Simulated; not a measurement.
Species: U59+. Configuration: [Ar] 3d10 4s2 4p3. Method: scalar-relativistic Kohn-Sham, PBEsol, spin-polarised, spherical densities, finite nucleus; open shells are filled with parallel spins first (spin-orbit coupling, left out, can overturn this in heavy ions); Fermi nuclear charge, rms radius 5.8571 fm; computed with a radial shooting solver on a logarithmic mesh with Libxc functionals.

Radial electron density D(r) = 4 pi r^2 rho(r):

r (bohr)   D(r) (e/bohr)   spin D(r)
0.0008769          18.54   -0.000245
0.0009887          21.72   -0.000185
0.001115           25.36  -0.0000666
0.001257           29.53    0.000144
0.001406           33.92    0.000466
0.001585           39.20     0.00101
0.001787           45.11     0.00186
0.002015           51.65     0.00317
0.002272           58.82     0.00514
0.002541           66.03     0.00786
0.002865           74.24      0.0121
0.00323            82.82      0.0183
0.003642           91.60      0.0274
0.004074           99.76      0.0394
0.004593           108.2      0.0577
0.005179           115.9      0.0837
0.005839           122.6       0.120
0.006584           127.9       0.171
0.007364           131.1       0.235
0.008303           132.7       0.328
0.009362           132.2       0.451
0.01056            129.8       0.613
0.0119             126.0       0.819
0.01331            121.9        1.06
0.01501            118.0        1.36
0.01692            115.9        1.70
0.01908            116.8        2.07
0.02151            121.8        2.44
0.02406            130.1        2.73
0.02713            142.3        2.92
0.03059            155.9        2.92
0.03449            168.2        2.68
0.03889            175.9        2.17
0.04349            176.8        1.49
0.04904            170.3       0.712
0.05529            157.8       0.118
0.06234            143.5      0.0182
0.07029            132.9       0.653
0.07862            130.1        1.92
0.08864            135.8        3.70
0.09995            146.8        5.22
0.1127             155.7        5.68
0.1271             154.7        4.63
0.1421             141.2        2.60
0.1602             115.7       0.495
0.1807             86.15       0.125
0.2037             61.04        2.53
0.2278             45.66        6.82
0.2569             36.67        11.6
0.2896             30.86        14.2
0.3266             24.31        13.4
0.3682             16.45        10.0
0.4118             9.544        6.14
0.4643             4.270        2.87
0.5236             1.486        1.04
0.5903            0.3917       0.285
0.6656           0.07602      0.0575
0.7444           0.01212     0.00950
0.8394          0.001178    0.000957

D(r) has 3 maxima, at r = 0.00857, 0.0418, 0.119 bohr, and minima at 0.0175, 0.0774 bohr, inside which lie 1.86, 10.87 electrons.

The run behind this took 0.19 s of wall time on one thread (processor not recorded).
